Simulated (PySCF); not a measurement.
Compound: chlorodimethylsilane, C2H7ClSi.
Structure used (GFN2-xTB), in Å, numbered top down from 1:
```
atom  x, y, z in Å
C1    -1.521   -0.108    0.493
Si2    0.043    0.682   -0.240
C3     1.432   -0.604   -0.397
Cl4    0.667    2.161    1.007
H5    -1.903   -0.894   -0.152
H6    -2.312    0.625    0.620
H7    -1.325   -0.548    1.467
H8    -0.243    1.302   -1.537
H9     2.343   -0.156   -0.785
H10    1.674   -1.048    0.566
H11    1.150   -1.409   -1.069
```

The calculation used CAM-B3LYP/def2-SVPD in PySCF (dipole) on a GFN2-xTB geometry, gas phase.

Masses are those of the commonest isotopes; rigid-rotor values at the optimised geometry. 

Question: Give the principal moments of inertia and the rotational constants in MHz.

Answer: Ia = 95.79, Ib = 154.18, Ic = 220.54 u·Å²; 505379 MHz·u·Å²/I gives A = 5276, B = 3278, C = 2292 MHz.

Question: Classify the top.

Answer: An asymmetric top. Ray's parameter κ = (2B − A − C)/(A − C) = -0.339; −1 is the prolate and +1 the oblate limit.

Question: Is it planar, by Δ = Ic − Ia − Ib?

Answer: Not planar: Δ = Ic − Ia − Ib = -29.44 u·Å². For a rigid frame Δ = −2 Σ m c², so Σ m c² = 14.72 u·Å² lies off the ab plane: 7.40 from hydrogen and 7.32 from heavier atoms. The atom farthest from that plane is 1.88 Å away.

Question: Give the other two planar moments, Paa and Pbb, and the rms extents of the mass along the axes.

Answer: Paa = Σ m a² = (Ib + Ic − Ia)/2 = 139.46 and Pbb = Σ m b² = (Ia + Ic − Ib)/2 = 81.07 u·Å². With the mass M = 94.00 u, the rms extents √(P/M) along a, b and c are 1.22, 0.93, 0.40 Å.

Question: List the rotational levels J(Ka,Kc) to J = 5 (K).

Answer: Above 0(0,0), as E/k:
J = 1: 1(0,1) 0.267, 1(1,1) 0.363, 1(1,0) 0.411
J = 2: 2(0,2) 0.788, 2(1,2) 0.850, 2(1,1) 0.992, 2(2,1) 1.280, 2(2,0) 1.294
J = 3: 3(0,3) 1.542, 3(1,3) 1.574, 3(1,2) 1.855, 3(2,2) 2.082, 3(2,1) 2.144, 3(3,1) 2.687, 3(3,0) 2.690
J = 4: 4(0,4) 2.513, 4(1,4) 2.527, 4(1,3) 2.983, 4(2,3) 3.140, 4(2,2) 3.300, 4(3,2) 3.778, 4(3,1) 3.795, 4(4,1) 4.597, 4(4,0) 4.597
J = 5: 5(0,5) 3.700, 5(1,5) 3.705, 5(1,4) 4.354, 5(2,4) 4.447, 5(2,3) 4.752, 5(3,3) 5.141, 5(3,2) 5.202, 5(4,2) 5.963, 5(4,1) 5.967, 5(5,1) 7.012, 5(5,0) 7.012
The levels of one J sum to (2J + 1)J(J + 1)(A + B + C)/3.

Question: Which types of transition are allowed, and where do some lines up to J = 4 fall?

Answer: The dipole components are |μa| = 1.91 D, |μb| = 0.00 D, |μc| = 0.05 D; the mirror of this Cs structure is the ac plane, so μb vanishes by symmetry and there are no b-type lines. Intensities carry the squares of the components, which stand as 1.00 : 0.00 (a : c). Some lines, for components of 0.1 D or more:

```tsv
type	branch	J(Ka,Kc)	MHz	lower level (cm⁻¹)
a	Q	4(3,1) ← 4(3,2)	358	2.626
a	Q	3(2,1) ← 3(2,2)	1296	1.447
a	Q	2(1,1) ← 2(1,2)	2959	0.591
a	Q	4(2,2) ← 4(2,3)	3323	2.183
a	R	1(0,1) ← 0(0,0)	5569	0.000
a	Q	3(1,2) ← 3(1,3)	5863	1.094
a	R	2(0,2) ← 1(0,1)	10854	0.186
a	R	3(1,3) ← 2(1,2)	15071	0.591
a	R	3(2,2) ← 2(2,1)	16708	0.890
a	R	3(2,1) ← 2(2,0)	17719	0.899
a	R	3(1,2) ← 2(1,1)	17975	0.690
a	R	4(0,4) ← 3(0,3)	20242	1.071
a	R	4(2,2) ← 3(2,1)	24079	1.490
```

Not checked by GFN2-xTB frequencies. No vibrational averaging or centrifugal distortion is included, and the geometry carries the error of its method. A rigid rotor knows nothing of internal rotation, which can split or shift real lines. Quadrupole hyperfine structure (35Cl) is left out.

On x86-64 server, one thread (shared host), this took 24 s wall. This is the CAM-B3LYP/def2-SVPD job that gave the dipole, with the excitations it also computed.
